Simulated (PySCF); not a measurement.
Magnetic shielding above rings: a mixed set.

NICS = −σ at a ghost point: NICS(0) at the centroid of the ring atoms, NICS(1) 1 Å to either side along the normal of their mean plane, zz for the tensor component along that normal. Level: GIAO PBE0/pcSseg-1 (PySCF, non-relativistic, gas phase) on the GFN2-xTB geometries, one conformer each. Atom numbers follow the mapped SMILES.

Question: Order these rings by mean NICS(1)zz, lowest (most negative) first (ppm).
A. ring C4–C8–C9–Si10 in `[CH3:1][C:2]#[C:3][C@:4]1([N:5]2[CH2:6][CH2:7]2)[CH2:8][CH2:9][SiH2:10]1`
B. ring N4–C5–N6–O7–C8 in `[CH3:1][O:2][CH2:3][n+:4]1[cH:5][n:6][o:7][c:8]1[F:9]` (charge +1)
C. ring P4–C5–C6–O7–C8–C9 in `[CH2:1]=[CH:2][CH2:3][P:4]1[CH2:5][CH2:6][O:7][CH2:8][CH2:9]1`
D. ring C2–C3–N4–N5–N6 in `[CH3:1][c:2]1[cH:3][n:4][n:5][n:6]1[CH2:7][C:8]([F:9])([F:10])[F:11]`
E. ring C3–C4–O5–C6–O8 in `[N:1]#[C:2][C@@H:3]1[CH2:4][O:5][C@@H:6]([F:7])[O:8]1`
F. ring P5–C6–C7–C8 in `[CH3:1][Si:2]([CH3:3])([CH3:4])[P:5]1[CH2:6][CH2:7][CH2:8]1`
G. ring P3–C5–C6–C8–C9 in `[CH3:1][CH2:2][P@@:3]1(=[O:4])[CH:5]=[C:6]([CH3:7])[CH2:8][CH2:9]1`

Answer: D (-31.5), B (-21.7), E (-7.9), G (-2.6), C (2.9), A (5.2), F (6.6).

```csv
SMILES,ring,NICS(0),NICS(1),NICS(1)zz,HOMA,rms pucker (Å),ring atoms with four or more neighbours
Cc1cnnn1CC(F)(F)F,5-membered ring with 3 N; formal bonds all aromatic,-12.2,-12.7,-31.5,0.91,0.00,0
COC[n+]1cnoc1F,5-membered ring with 2 N and O; formal bonds all aromatic,-11.6,-8.8,-21.7,0.75,0.00,0
N#C[C@@H]1CO[C@@H](F)O1,5-membered ring with 2 O; formal bonds all single,-10.4,-3.7,-7.9,–,0.13,3
CC[P@@]1(=O)C=C(C)CC1,"5-membered ring with P; formal bonds 1 double, 4 single",-3.0,-3.7,-2.6,–,0.11,3
C=CCP1CCOCC1,6-membered ring with O and P; formal bonds all single,-3.0,-2.3,2.9,–,0.28,4
CC#C[C@]1(N2CC2)CC[SiH2]1,4-membered ring with Si; formal bonds all single,0.3,-0.2,5.2,–,0.10,4
C[Si](C)(C)P1CCC1,4-membered ring with P; formal bonds all single,2.5,0.8,6.6,–,0.09,3
```

NICS(0) ties some rings at the printed digit and otherwise keeps the order. The isotropic NICS(1) ties some rings at the printed digit and otherwise keeps the order. HOMA uses Krygowski's 1993 parameters; it is left out where a ring has a four-coordinate atom, a triple bond, no multiple bond or a kind of bond without parameters. NICS(1) and NICS(1)zz are means over the two faces.

Cost: 7 timed runs behind this (PBE0/pcSseg-1 NMR shielding; inputs of 12 to 23 atoms) needed 17 s to 2.9 min of wall time each (median 58 s), on one thread of various AMD EPYC, Arm Neoverse and Intel Xeon processors (where recorded). Some machines were shared with other jobs.
